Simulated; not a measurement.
Gas-phase electronic energies from the program, PBE0-D4/def2-TZVP geometries. CCSD(T)/CBS is the MP2 limit (def2-TZVPP, def2-QZVPP) plus CCSD(T) − MP2 in def2-TZVPP, frozen cores. This one scheme is used for every species. DFT in def2-TZVPP. B3LYP here is the variant with VWN-RPA as its local correlation; programs differ in this. def2 core potentials past Kr. For Sn outer-core shells are correlated without core-valence functions, which leaves a few kJ/mol of doubt a bond. Each species was taken in one conformer, which may not be the lowest.

`SC[CH2][SnH3]` + HCl → `[Cl][SnH3]` + `CCS`  (ligand exchange at the Sn–C bond)

Problem. Is it downhill or uphill in electronic energy at CCSD(T)/CBS, and by how much? (Best estimate.)

Solution. The calculation gave: Downhill: ΔE = -1.17 eV.

Problem. What do these levels give: PBE-D4, PBE0-D4, ωB97X-V, B2PLYP, r2SCAN, B3LYP, MP2/def2-TZVPP, SCS-MP2/def2-TZVPP, CCSD/def2-TZVPP, SCS-MP2/def2-QZVPP, MP2/CBS(def2), CCSD/CBS(def2)? (An estimate is asked.)

Solution. Computed: PBE-D4 -1.19, PBE0-D4 -1.23, ωB97X-V -1.26, B2PLYP -1.26, r2SCAN -1.29, B3LYP -1.33, MP2/def2-TZVPP -1.11, SCS-MP2/def2-TZVPP -1.16, CCSD/def2-TZVPP -1.16, SCS-MP2/def2-QZVPP -1.20, MP2/CBS(def2) -1.16, CCSD/CBS(def2) -1.21 eV.

Largest T1 diagnostic among the species: 0.012.

In def2-TZVPP, CCSD(T) changes the Hartree–Fock value by +0.39 eV (the triples alone add +0.04 eV) and MP2 changes it by +0.40 eV. From PBE to PBE0 (25 % exact exchange), in def2-TZVPP and without D4, ΔE moves by −0.04 eV.

Wall times of runs on species here (2 to 12 atoms): CCSD(T)/def2-QZVPP single point, 0.95 s on 2 threads; PBE-D4/def2-TZVPP single point (4 runs), 0.25 to 3.5 s each on 2 to 4 threads; MP2/def2-QZVPP single point (3 runs), 4.4 to 40 s each on 2 to 4 threads; PBE0-D4/def2-TZVP vibrational analysis (3 runs), 1.5 to 50 s each on 2 to 4 threads. They ran on Arm Neoverse V1 or Intel Xeon Platinum 8259CL (where recorded). Some hosts were shared with other jobs. The program was a development build.
